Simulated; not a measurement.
Question: Method: Dirac Kohn-Sham, PBE, spin-unpolarised, spherical densities, point nucleus; open shells fill j = l - 1/2 first; computed with a radial shooting solver on a logarithmic mesh with Libxc functionals. Each species is in its NIST ground configuration. Rank Hs, Db, Sg, Rf, Bh by mean radius of the outermost orbital (bohr), largest first.

Answer: Rf 3.31, Db 3.16, Sg 3.03, Bh 2.90, Hs 2.79.

Run times: 10 timed runs behind this took 0.31 to 0.34 s of wall time each (median 0.32 s), on one thread (processor not recorded).
